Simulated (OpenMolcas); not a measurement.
Exact exchange and the vertical ionisation energy of CH6FNSi

CH6FNSi: 10 atoms, total charge 0, spin state singlet. As SMILES, `NC(F)[SiH3]`. The coordinates come from a PBE0-D4/def2-TZVP relaxation. This is one conformer, not always the lowest.

The vertical ionisation energy (to the doublet cation) y, in eV, basis cc-pVDZ; a is the functional's share of exact exchange. Programs: OpenMolcas 26.06.

| functional | program | a | y (eV) |
| --- | --- | --- | --- |
| revPBE | OpenMolcas | 0 | 9.71 |
| BLYP | OpenMolcas | 0 | 9.61 |
| B3LYP | OpenMolcas | 0.2 | 10.10 |
| PBE0 | OpenMolcas | 0.25 | ? |
| BHLYP | OpenMolcas | 0.5 | 10.19 |

Q: Fit y = c + s·a to the known rows and predict PBE0.

A: 
1. Means of the 4 rows: a = 0.1750, y = 9.902.
2. Σ(Δa)² = 0.1675, Σ(Δa·Δy) = 0.18325, so the slope is 0.18325/0.1675 = 1.094.
3. Intercept: 9.902 − (1.094) × 0.1750 = 9.711. The largest residual of the fit is 0.17.
4. PBE0: 9.711 + (1.094) × 0.25 = 9.98 eV.

The run gave 10.13 eV, so the prediction is off by -0.15 eV, within the largest residual.

Time and hardware: 10 timed runs behind this (inputs of 10 atoms) took 75 s to 3.8 min of wall time each (median 1.9 min), on one thread of AMD EPYC 7R43 (Zen 3). Launch command of the longest: `pymolcas mol.inp > mol.log`. The hosts were shared with other jobs, which can slow a run.
